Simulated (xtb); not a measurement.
C2H6Be, charge +2, triplet, geometry from GFN2-xTB of the parent state (wrongly bent at Be: free dimethylberyllium has a linear C–Be–C) (a state made from the parent by changing its charge; the spin is typed, not shown lowest); GFN1-xTB in xtb.

Here is a job for xtb.
```
$ xtb mol.xyz --gfn 1 --chrg 2 --uhf 2 --json

# file mol.xyz
9

Be    -0.59152127     0.70896578    -0.63342377
C      1.13440018     0.00719197    -0.73541234
H      1.28983073    -0.98387002    -0.33764093
H      1.76816124     0.71259916    -0.21638952
H      1.35999967     0.01622931    -1.79335439
C     -0.94778652    -0.23317114     0.93652144
H     -1.24312704    -1.23319179     0.65224707
H     -1.78917585     0.28924441     1.37214650
H     -0.13928561    -0.28099911     1.65003172
```

### Question
Write the output that xtb gives for this input, abridged.

### Answer

```
   ID    Z sym.   atoms
    1    4 Be     1
    2    6 C      2, 6
    3    1 H      3-5, 7-9

           -------------------------------------------------
          |                Calculation Setup                |
           -------------------------------------------------

           -------------------------------------------------
          |                 G F N 1 - x T B                 |
           -------------------------------------------------

          ...................................................
          :                      SETUP                      :
          :.................................................:
          :  # basis functions                  24          :
          :  # atomic orbitals                  24          :
          :  # shells                           18          :
          :  # electrons                        14          :
          :  # halogen bonds                     0          :
          :  max. iterations                   250          :
          :  Hamiltonian                  GFN1-xTB          :
          :  restarted?                      false          :
          :  GBSA solvation                  false          :
          :  PC potential                    false          :
          :  electronic temp.          300.0000000     K    :
          :  accuracy                    1.0000000          :
          :  -> integral cutoff          0.2500000E+02      :
          :  -> integral neglect         0.1000000E-07      :
          :  -> SCF convergence          0.1000000E-05 Eh   :
          :  -> wf. convergence          0.2000000E-04 e    :
          :  Broyden damping             0.4000000          :
          :  net charge                          2          :
          :  unpaired electrons                  2          :
          ...................................................

 iter      E             dE          RMSdq      gap      omega  full diag
   1     -6.9397764 -0.693978E+01  0.682E+00    1.46       0.0  T
   2     -6.9450237 -0.524732E-02  0.409E+00    1.34       1.0  T
   3     -6.9450645 -0.407872E-04  0.496E-01    1.54       1.0  T
   4     -6.9457144 -0.649907E-03  0.115E-01    1.34       1.0  T
   5     -6.9459091 -0.194694E-03  0.175E-02    1.41       1.9  T
   6     -6.9459099 -0.840149E-06  0.768E-04    1.41      43.4  T
   7     -6.9459099 -0.469527E-09  0.339E-04    1.41      98.4  T
   8     -6.9459099 -0.213472E-09  0.755E-05    1.41     441.5  T
[...]
         :: total energy              -6.831391463237 Eh    ::
[...]
        18                         -0.2740636              -7.4576
        19                         -0.1601877              -4.3589
       ...                                ...                  ...
        24                          0.0294673               0.8018
      -------------------------------------------------------------
                  HL-Gap            0.0517818 Eh            1.4091 eV
             Fermi-level           -0.8969543 Eh          -24.4074 eV

  Mulliken/CM5 charges         n(s)   n(p)   n(d)
     1Be    0.97416  1.09865   0.359  0.667  0.000
     2C    -0.04331 -0.24839   1.133  2.910  0.000
     3H     0.17160  0.22032   0.828  0.000  0.000
     4H     0.18576  0.23306   0.814  0.000  0.000
     5H     0.19745  0.24432   0.803  0.000  0.000
     6C    -0.04127 -0.24644   1.134  2.907  0.000
     7H     0.18403  0.23153   0.816  0.000  0.000
     8H     0.19870  0.24554   0.801  0.000  0.000
     9H     0.17288  0.22142   0.827  0.000  0.000

Wiberg/Mayer (AO) data.
largest (>0.10) Wiberg bond orders for each atom

 ---------------------------------------------------------------------------
     #   Z sym  total        # sym  WBO       # sym  WBO       # sym  WBO
 ---------------------------------------------------------------------------
     1   4 Be   1.536 --     2 C    0.636     6 C    0.634
     2   6 C    3.434 --     3 H    0.927     4 H    0.905     5 H    0.900
                             1 Be   0.636
     3   1 H    0.968 --     2 C    0.927
     4   1 H    0.963 --     2 C    0.905
     5   1 H    0.957 --     2 C    0.900
     6   6 C    3.431 --     9 H    0.926     7 H    0.908     8 H    0.899
                             1 Be   0.634
     7   1 H    0.963 --     6 C    0.908
     8   1 H    0.957 --     6 C    0.899
     9   1 H    0.967 --     6 C    0.926
 ---------------------------------------------------------------------------

Topologies differ in total number of bonds
Writing topology from bond orders to xtbtopo.mol

 dipole moment from electron density (au)
     X       Y       Z
  -1.0302   1.2291  -1.0891  total (Debye):    4.927

           -------------------------------------------------
          | TOTAL ENERGY               -6.831391463237 Eh   |
          | GRADIENT NORM               0.046177322126 Eh/α |
          | HOMO-LUMO GAP               1.409054790973 eV   |
           -------------------------------------------------

normal termination of xtb
```
